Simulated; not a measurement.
Someone proposes this structure and relaxes it. MoO3, start shape: T-shaped.

```xyz
4

Mo    -0.5198     0.0000     0.0000
O     -0.5198     0.0000     2.0792
O     -0.5198     0.0000    -2.0792
O      1.5594     0.0000     0.0000
```
Charge 0, spin multiplicity 1.

### Question
Where does a relaxation with PBE0/def2-TZVP with def2 ECPs, restricted as run take it?

### Answer
After 9 energy evaluations the energy has fallen by 209.0 kcal/mol and the intended bonds are there, in a shape that is pyramidal, angles summing to 331°. The end point (C3v): minimum.

Final distances Mo1–O2 1.692 Å, Mo1–O3 1.692 Å, Mo1–O4 1.692 Å; angles at Mo1 110, 110, 110°.

The run left the plane of its flat start without a push: numerical noise or an electronic solution of lower symmetry broke it. Bonds are judged by distance (1.2 times the sum of covalent radii, 1.32 for bridging hydrogen, 1.5 where pieces are held stiffly; atoms across a flat four-ring of two O, N, S or halogen bridges, and doubly bridged s-block atoms, are not joined).
